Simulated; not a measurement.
A set of 12 reactions (isomerisation), with CCSD(T)/CBS values in kJ/mol:

| reaction | ΔE |
| --- | --- |
| `C[SiH2][B](N)[AlH2]` → `C[SiH2]B[NH][AlH2]` | -102.8 |
| `[CH3][Al]1[CH2][C]1(F)F` → `C[CH]1[AlH][C]1(F)F` | 52.9 |
| `OC([SiH3])([SiH3])S` → `O[SiH2]SC[SiH3]` | -248.6 |
| `O[CH2][Al]1[BH][CH2]1` → `C=[C]([AlH2])BO` | -244.3 |
| `[SiH3]O[SiH](Cl)Cl` → `O[SiH2][SiH](Cl)Cl` | 135.7 |
| `BrB1CCO1` → `B/C(Br)=C/O` | 235.5 |
| `[SiH3]C1C=CS1` → `C=C1C[SiH2]S1` | -119.4 |
| `C[SiH2][B](N)[AlH2]` → `N[SiH2]B[CH2][AlH2]` | -4.3 |
| `N[SiH2]CS[SiH3]` → `CS[SiH2][SiH2]N` | 2.5 |
| `O[SiH2]CCl` → `OC[SiH2]Cl` | 35.9 |
| `N[SiH2]CO` → `CO[SiH2]N` | -121.3 |
| `CC(N)([SiH3])S` → `C[Si](C)(N)S` | -289.9 |

Isolated molecules relaxed with PBE0-D4/def2-TZVP; ΔE leaves out vibrations. CCSD(T)/CBS adds triple-zeta CCSD(T) − MP2 to the extrapolated MP2 energy (def2 sets, frozen cores). This one scheme is used for every species. DFT in def2-TZVPP. B3LYP here is the variant with VWN-RPA as its local correlation; programs differ in this. For Br outer-core shells are correlated without core-valence functions, which leaves a few kJ/mol of doubt a bond. Scalar relativity is left out up to krypton. Each species was taken in one conformer, which may not be the lowest. Close contacts that the SMILES don't draw, and that count in the energies: H···Al 1.99 Å in `O[CH2][Al]1[BH][CH2]1`; H···Al 1.86 Å in `N[SiH2]B[CH2][AlH2]`.

Task: Give the mean, mean absolute and largest difference (level minus CCSD(T)/CBS, kJ/mol) for: r2SCAN-D4, PBE0-D4, ωB97X-V, ωB97M-V, B2PLYP, PBE, r2SCAN, PBE0, B3LYP, HF/def2-TZVPP, MP2/def2-TZVPP, SCS-MP2/def2-TZVPP, CCSD/def2-TZVPP, SCS-MP2/def2-QZVPP. (Estimate.)

Result: Computed: 
| level | mean | mean absolute | largest |
| --- | --- | --- | --- |
| r2SCAN-D4 | -1.4 | 6.6 | 20.0 |
| PBE0-D4 | 0.9 | 8.4 | 23.5 |
| ωB97X-V | 0.8 | 4.0 | 7.8 |
| ωB97M-V | 0.4 | 3.0 | 5.1 |
| B2PLYP | -0.9 | 3.6 | -9.5 |
| PBE | 3.2 | 14.8 | 42.3 |
| r2SCAN | -1.2 | 6.6 | 20.5 |
| PBE0 | 1.3 | 8.5 | 25.3 |
| B3LYP | -1.1 | 5.1 | -18.3 |
| HF/def2-TZVPP | -7.5 | 18.3 | -76.2 |
| MP2/def2-TZVPP | 0.2 | 4.3 | 8.6 |
| SCS-MP2/def2-TZVPP | 0.2 | 5.8 | -14.6 |
| CCSD/def2-TZVPP | 0.4 | 3.8 | -12.5 |
| SCS-MP2/def2-QZVPP | -0.7 | 5.3 | -14.2 |

The largest T1 diagnostic in the set is 0.013, for `C[CH]1[AlH][C]1(F)F` (customary mark 0.02).

CCSD(T)/CBS is a level of theory with its own doubt, and the functionals carry their triple-zeta basis error, so these figures describe this set and don't rank the functionals.

Wall times of runs on species here (9 to 14 atoms): PBE0-D4/def2-TZVPP single point (23 runs), 1.6 to 6 s each on 2 to 4 threads, plus one NVIDIA H100 GPU for 2 of the runs; B97M-V/def2-TZVPP single point (7 runs), 5 to 14 s each on 2 to 4 threads; MP2/def2-QZVPP single point (22 runs), 3.6 to 57 s each on 2 to 4 threads, plus one NVIDIA H100 GPU for 2 of the runs; CCSD(T)/def2-TZVPP single point (23 runs), 3.8 s to 15 min each on 2 to 4 threads, plus one NVIDIA H100 GPU for 3 of the runs. They ran on various AMD EPYC, Arm Neoverse and Intel Xeon processors (where recorded). Some hosts and some GPUs were shared, so the times are rough. The program was a development build.
